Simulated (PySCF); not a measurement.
Isomers of C7H8ClFSi, mass 174.007 u with the commonest isotopes. Method used: PBE0/pcSseg-1 in PySCF (dipole) on a GFN2-xTB geometry, gas phase. One conformer each, none proved a minimum here; rigid rotors.

Question: Order these by out-of-plane moment Σ m c² = (Ia + Ib − Ic)/2, smallest first.
A. `[CH2:1]=[C:2]([Cl:3])[C:4]#[C:5][Si@@H:6]([F:7])/[CH:8]=[CH:9]\[CH3:10]` with C5–Si6–C8–C9 56°
B. `[CH:1]#[C:2][C@@:3]1([Cl:4])[C:5]([SiH2:6][F:7])=[CH:8][C@H:9]1[CH3:10]` with C3–C5–Si6–F7 167°
C. `[CH2:1]=[C:2]([Cl:3])[C:4]#[C:5][Si@@H:6]([F:7])/[CH:8]=[CH:9]/[CH3:10]` with C5–Si6–C8–C9 57°
D. `[CH2:1]=[C:2]([CH3:3])[Si@@H:4]1[CH:5]=[C:6]([F:7])[C:8]([Cl:9])=[CH:10]1` with C1–C2–Si4–C5 51°
E. `[CH:1]#[C:2][Si@:3]1([F:4])[CH2:5][CH2:6][CH:7]=[C:8]([Cl:9])[CH2:10]1` with C2–Si3–C5–C6 -76°, Si3–C5–C6–C7 -54°, C5–C6–C7–C8 33°, C7–C8–C10–Si3 -3°
F. `[CH3:1]/[CH:2]=[CH:3]\[C:4]1=[C:5]([F:6])[SiH2:7][CH:8]=[C:9]1[Cl:10]` with C2–C3–C4–C5 46°
G. `[CH:1]#[C:2][C@@:3]1([Cl:4])[C:5]([SiH2:6][F:7])=[CH:8][C@@H:9]1[CH3:10]` with C3–C5–Si6–F7 170°
H. `[F:1][CH2:2][c:3]1[cH:4][cH:5][cH:6][c:7]([SiH3:8])[c:9]1[Cl:10]` with F1–C2–C3–C4 0°

Answer: H (4.54 u·Å²), F (32.03 u·Å²), A (32.58 u·Å²), C (48.12 u·Å²), D (82.19 u·Å²), E (148.49 u·Å²), G (155.74 u·Å²), B (162.77 u·Å²).

Question: Order these by dipole moment, largest first.
A. `[CH2:1]=[C:2]([Cl:3])[C:4]#[C:5][Si@@H:6]([F:7])/[CH:8]=[CH:9]\[CH3:10]` with C5–Si6–C8–C9 56°
B. `[CH:1]#[C:2][Si@:3]1([F:4])[CH2:5][CH2:6][CH:7]=[C:8]([Cl:9])[CH2:10]1` with C2–Si3–C5–C6 -76°, Si3–C5–C6–C7 -54°, C5–C6–C7–C8 33°, C7–C8–C10–Si3 -3°
C. `[CH3:1]/[CH:2]=[CH:3]/[C:4]1=[C:5]([F:6])[SiH2:7][CH:8]=[C:9]1[Cl:10]` with C2–C3–C4–C5 2°
D. `[CH2:1]=[C:2]([Cl:3])[C:4]#[C:5][Si@@H:6]([F:7])/[CH:8]=[CH:9]/[CH3:10]` with C5–Si6–C8–C9 57°
E. `[CH3:1]/[CH:2]=[CH:3]\[C:4]1=[C:5]([F:6])[SiH2:7][CH:8]=[C:9]1[Cl:10]` with C2–C3–C4–C5 46°
F. `[CH2:1]=[C:2]([CH3:3])[Si@@H:4]1[CH:5]=[C:6]([F:7])[C:8]([Cl:9])=[CH:10]1` with C1–C2–Si4–C5 51°
G. `[CH:1]#[C:2][C@@:3]1([Cl:4])[C:5]([SiH2:6][F:7])=[CH:8][C@@H:9]1[CH3:10]` with C3–C5–Si6–F7 170°
H. `[CH:1]#[C:2][C@@:3]1([Cl:4])[C:5]([SiH2:6][F:7])=[CH:8][C@H:9]1[CH3:10]` with C3–C5–Si6–F7 167°

Answer: F (3.18 D), B (2.51 D), H (1.95 D), G (1.79 D), D (1.61 D), A (1.47 D), E (1.06 D), C (0.67 D).

Question: Order these by rotational constant B, smallest first.
A. `[CH3:1]/[CH:2]=[CH:3]\[C:4]1=[C:5]([F:6])[SiH2:7][CH:8]=[C:9]1[Cl:10]` with C2–C3–C4–C5 46°
B. `[F:1][CH2:2][c:3]1[cH:4][cH:5][cH:6][c:7]([SiH3:8])[c:9]1[Cl:10]` with F1–C2–C3–C4 0°
C. `[CH3:1]/[CH:2]=[CH:3]/[C:4]1=[C:5]([F:6])[SiH2:7][CH:8]=[C:9]1[Cl:10]` with C2–C3–C4–C5 2°
D. `[CH:1]#[C:2][Si@:3]1([F:4])[CH2:5][CH2:6][CH:7]=[C:8]([Cl:9])[CH2:10]1` with C2–Si3–C5–C6 -76°, Si3–C5–C6–C7 -54°, C5–C6–C7–C8 33°, C7–C8–C10–Si3 -3°
E. `[CH:1]#[C:2][C@@:3]1([Cl:4])[C:5]([SiH2:6][F:7])=[CH:8][C@H:9]1[CH3:10]` with C3–C5–Si6–F7 167°
F. `[CH2:1]=[C:2]([Cl:3])[C:4]#[C:5][Si@@H:6]([F:7])/[CH:8]=[CH:9]\[CH3:10]` with C5–Si6–C8–C9 56°
G. `[CH2:1]=[C:2]([Cl:3])[C:4]#[C:5][Si@@H:6]([F:7])/[CH:8]=[CH:9]/[CH3:10]` with C5–Si6–C8–C9 57°
H. `[CH2:1]=[C:2]([CH3:3])[Si@@H:4]1[CH:5]=[C:6]([F:7])[C:8]([Cl:9])=[CH:10]1` with C1–C2–Si4–C5 51°

Answer: G (404.8 MHz), F (475.1 MHz), H (533.1 MHz), D (582.1 MHz), E (684.1 MHz), B (735.2 MHz), C (810.0 MHz), A (931.1 MHz).

| SMILES | point group | Ia (u·Å²) | Ib (u·Å²) | Ic (u·Å²) | κ | μa (D) | μb (D) | μc (D) |
| --- | --- | --- | --- | --- | --- | --- | --- | --- |
| C/C=C\C1=C(F)[SiH2]C=C1Cl | C1 | 463.17 | 542.75 | 941.86 | 0.42 | 0.12 | 0.93 | 0.49 |
| C#C[Si@]1(F)CCC=C(Cl)C1 | C1 | 339.93 | 868.13 | 911.07 | -0.94 | 1.18 | 1.68 | 1.45 |
| FCc1cccc([SiH3])c1Cl | Cs | 330.49 | 687.41 | 1008.83 | -0.54 | 0.69 | 0.78 | 0.00 |
| C=C(Cl)C#C[Si@@H](F)/C=C\C | C1 | 379.59 | 1063.84 | 1378.27 | -0.78 | 0.47 | 1.36 | 0.30 |
| C/C=C/C1=C(F)[SiH2]C=C1Cl | – | 459.94 | 623.92 | 1074.73 | 0.08 | 0.29 | 0.61 | 0.01 |
| C#C[C@@]1(Cl)C([SiH2]F)=C[C@H]1C | C1 | 402.55 | 738.71 | 815.73 | -0.80 | 1.29 | 1.35 | 0.57 |
| C#C[C@@]1(Cl)C([SiH2]F)=C[C@@H]1C | C1 | 396.77 | 730.69 | 815.98 | -0.78 | 1.13 | 0.34 | 1.34 |
| C=C(Cl)C#C[Si@@H](F)/C=C/C | C1 | 409.00 | 1248.32 | 1561.09 | -0.82 | 0.30 | 1.51 | 0.47 |
| C=C(C)[Si@@H]1C=C(F)C(Cl)=C1 | C1 | 257.09 | 947.97 | 1040.67 | -0.94 | 3.12 | 0.52 | 0.36 |

Run times: 9 timed runs behind this (PBE0/pcSseg-1 NMR shielding; inputs of 18 atoms) took 85 s to 2 min of wall time each (median 95 s), on one thread of Arm Neoverse N1. The hosts were shared, so the times are rough.
